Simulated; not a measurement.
`BC(F)C[SiH3]` → `BC[SiH2]CF`  (isomerisation)

Gas-phase electronic energies from the program, PBE0-D4/def2-TZVP geometries. CBS: MP2 limit from def2 TZ/QZ plus the TZ coupled-cluster correction, frozen cores. DFT in def2-TZVPP. HSE06 is defined as in plane-wave codes. One conformer a species, not always the lowest.

CCSD(T)/CBS gives -40.1 kJ/mol.

(1) Another level gave -42.1 kJ/mol. Which?
A. revPBE/def2-TZVPP
B. RPA@PBE/def2-TZVPP
C. HSE06/def2-TZVPP
D. LDA (SPW92)/def2-TZVPP

Largest T1 diagnostic among the species: 0.012.

Answers

(1) C. HSE06 -42.1, LDA (SPW92) -31.4, revPBE -46.1, RPA@PBE/def2-TZVPP -36.9 kJ/mol.

At CCSD(T), def2-SVP lies +16.4 kJ/mol from the extrapolated value and def2-TZVPP +1.9 kJ/mol. Leaving LDA and LC-ωPBE aside and taking each functional with its dispersion term where it has one, the values, not all of them listed here, spread over 3.5 kJ/mol, from B97M-V to ωB97X-V. LDA lies +10.6 kJ/mol from PBE without D4.

CCSD(T)/CBS has its own doubt, a few kJ/mol and more with outer-core shells, so smaller differences from it don't rank the levels.

Wall times of runs on species here (13 atoms): LC-wPBE/def2-TZVPP single point (2 runs), 2.7 to 5 s each; CCSD(T)/def2-TZVPP single point (2 runs), 3.5 to 6.1 min each. They ran on 4 threads of Arm Neoverse V2 (where recorded). Some hosts were shared, and the program was a development build.
